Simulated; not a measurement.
Values are calculated unless marked as measured or tabulated.
Ionisation ladder of osmium, from Os XXXII to Os XLI. Each ion is in the ground configuration listed by NIST, and IE = E(next ion) - E(this ion). Level of theory: scalar-relativistic Kohn-Sham, PBE, spin-polarised, spherical densities, finite nucleus; open shells are filled with parallel spins first (spin-orbit coupling, left out, can overturn this in heavy ions); Fermi nuclear charge, rms radius 5.4126 fm (a radial shooting solver on a logarithmic mesh with Libxc functionals).

species     configuration  E (hartree)  IE, Delta-SCF (eV)  -e(HOMO) (eV)     HOMO  IE, NIST (eV)    kind  error (eV)
Os XXXII         [Kr] 4d9  -16763.0449              1321.7         1296.7  4d down           1311  theory       +10.7
Os XXXIII        [Kr] 4d8  -16714.4728              1373.6         1348.3  4d down           1364  theory        +9.6
Os XXXIV         [Kr] 4d7  -16663.9938              1425.9         1400.4  4d down           1420  theory        +5.9
Os XXXV          [Kr] 4d6  -16611.5941              1478.4         1452.9  4d down           1474  theory        +4.4
Os XXXVI         [Kr] 4d5  -16557.2626              1545.6         1519.2    4d up           1528  theory       +17.6
Os XXXVII        [Kr] 4d4  -16500.4633              1600.3         1573.7    4d up           1606  theory        -5.7
Os XXXVIII       [Kr] 4d3  -16441.6537              1655.4         1628.6    4d up           1660  theory        -4.6
Os XXXIX         [Kr] 4d2  -16380.8186              1710.9         1683.9    4d up           1720  theory        -9.1
Os XL            [Kr] 4d1  -16317.9448              1766.6         1739.6    4d up           1776  theory        -9.4
Os XLI               [Kr]  -16253.0219              2030.4         2004.0       4p           1996  theory       +34.4

Reference values: NIST Atomic Spectra Database (exp. = measured, semi-emp. = semi-empirical, theory = theoretical value adopted there). The ionisation energy per charge of the ion left behind rises most, in proportion, at Os XLI ([Kr]), from 44.166 to 49.523 eV. Open shells are spherical and high-spin; term and fine-structure splittings are not resolved. Spin-orbit splitting is averaged out at the scalar-relativistic level.

Cost: 11 timed runs behind this needed 0.23 to 5.8 s of wall time each (median 0.25 s), on one thread (processor not recorded).
